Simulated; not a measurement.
Q: Ionisation of the radon ion Rn+, [Hg] 6p5, to [Hg] 6p4 as the strength of local exchange is varied. Method: Dirac Kohn-Sham, Slater X-alpha exchange (alpha = 2/3 is LDA exchange), no correlation, spin-unpolarised, spherical densities, point nucleus; open shells are shared between the two j in proportion to 2j + 1; computed with a radial shooting solver on a logarithmic mesh with Libxc functionals.

alpha  E(Rn+) (hartree)  exchange (hartree)  IE (eV)  -e of the level emptied (eV)  <r> of it (bohr)
0.667       -23599.7462           -402.7668   19.586                13.826 (6p3/2)             2.459
0.704       -23622.0993           -425.5145   20.045                14.235 (6p3/2)             2.440
0.764       -23658.3927           -462.4932   20.800                14.910 (6p3/2)             2.411
0.768       -23660.8143           -464.9624   20.851                14.955 (6p3/2)             2.409
0.783       -23669.8973           -474.2264   21.042                15.126 (6p3/2)             2.401
0.847       -23708.6910           -513.8313   21.866                15.866 (6p3/2)             2.371
0.885       -23731.7548           -537.4069   22.363                16.313 (6p3/2)             2.354
?           -23778.5584           -585.3159   23.385                17.236 (6p3/2)             2.319

Which alpha was used in the last row?

A: alpha = 0.962. NIST Atomic Spectra Database: 19.0 +/- 0.06 eV (theoretical). The central value is not met in this range of alpha. Spin polarisation and multiplet splitting are left out, so open shells lie too high by an amount that depends on their filling. Sharing an open shell by 2j + 1 raises it above the true ground level by a part of the spin-orbit splitting, which enters the differences from NIST.

Beside tabulated values, note that spin-unpolarised runs miss the spin-polarisation part of the exchange energy of open shells.

Cost: 16 timed runs behind this took 0.19 to 0.2 s of wall time each (median 0.2 s), on one thread (processor not recorded).
